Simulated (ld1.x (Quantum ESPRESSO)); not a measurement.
PBE PAW dataset for Ir (Z = 77), scalar-relativistic all-electron reference.

The input file (ld1.x (Quantum ESPRESSO) 7.5):

```
&input
   title='Ir', zed=77., rel=1, dft='PBE', iswitch=3,
   config='[Xe] 4f14 5d7 6s2 6p0',
   nld=3, rlderiv=2.05, eminld=-9.0, emaxld=5.0, deld=0.04
 /
 &inputp
   pseudotype=3, lpaw=.true., tm=.true., lloc=-1, rcloc=1.70,
   nlcc=.true., new_core_ps=.true.,
   which_augfun='PSQ', rmatch_augfun=0.50,
   file_pseudopw='Ir.UPF', file_wfcaegen='ae.wfc', file_wfcncgen='nc.wfc', file_beta='beta', file_chi='chi', file_wfcusgen='us.wfc'
 /
6
5S  1  0   2.00   0.00  1.45  1.55  0.0
6S  2  0   2.00   0.00  1.45  1.55  0.0
5P  2  1   6.00   0.00  1.55  1.90  0.0
6P  3  1   0.00   0.00  1.55  1.90  0.0
5D  3  2   7.00   0.00  0.65  0.65  0.0
5D  3  2   0.00   2.15  0.65  0.65  0.0
 &test
   configts(1)='5s2 5p6 5d7 6s2 6p0'
 /
```

Command:

```bash
ld1.x < Ir.in > Ir.out
```

Resulting log (shortened: banner, matrices, multipoles, cross overlaps and the repeated all-electron block are left out):

```
[... start of the log left out ...]
     s(4S/4S) =  1.000000  <r> =   0.4233  <r2> =    0.2022  r(max) =   0.3990
     s(4P/4P) =  1.000000  <r> =   0.4505  <r2> =    0.2307  r(max) =   0.4195
     s(3D/3D) =  1.000000  <r> =   0.1733  <r2> =    0.0352  r(max) =   0.1414
     s(5S/5S) =  1.000000  <r> =   0.9777  <r2> =    1.0729  r(max) =   0.8880
     s(5P/5P) =  1.000000  <r> =   1.1338  <r2> =    1.4555  r(max) =   1.0062
     s(4D/4D) =  1.000000  <r> =   0.4784  <r2> =    0.2647  r(max) =   0.4247
     s(4F/4F) =  1.000000  <r> =   0.5352  <r2> =    0.3510  r(max) =   0.3940
     s(5D/5D) =  1.000000  <r> =   1.7200  <r2> =    3.5688  r(max) =   1.2920
     s(6S/6S) =  1.000000  <r> =   2.8992  <r2> =    9.6485  r(max) =   2.3838
     s(6P/6P) =  1.000000  <r> =   4.6523  <r2> =   25.8301  r(max) =   3.4684

     ------------------------ End of All-electron run ------------------------

     --------------------- Generating PAW atomic setup --------------------

      Generating local potential from pseudized AE potential:
      Matching radius rcloc =   1.7000

      Local pseudo, rcloc= 1.701 Estimated cut-off energy=     8.77 Ry

      Computing core charge for nlcc:

       r > 0.77 : true rho core
      Core charge pseudized with two Bessel functions
      Integrated core pseudo-charge :  31.08
      Wfc-us  5S rcutus= 1.539  Estimated cut-off energy=    23.35 Ry
      Wfc-us  6S rcutus= 1.539  Estimated cut-off energy=    46.65 Ry
      Wfc-us  5P rcutus= 1.880  Estimated cut-off energy=    24.53 Ry
      Wfc-us  6P rcutus= 1.880  Estimated cut-off energy=    45.50 Ry

 %%%%%%%%%%%%%%%%%%%%%%%%%%%%%%%%%%%%%%%%%%%%%%%%%%%%%%%%%%%%%%%%%%%%%%%%%%%%%%
     Error in routine invmat (5):
     error in DGETRF
 %%%%%%%%%%%%%%%%%%%%%%%%%%%%%%%%%%%%%%%%%%%%%%%%%%%%%%%%%%%%%%%%%%%%%%%%%%%%%%

     stopping ...
```

The run stopped because a PAW channel has rcut = rcutus, so it is not pseudised and its block of the matrix B = ⟨φ|χ⟩ is zero.

The run took about 0.11 s on one core of a shared server CPU.
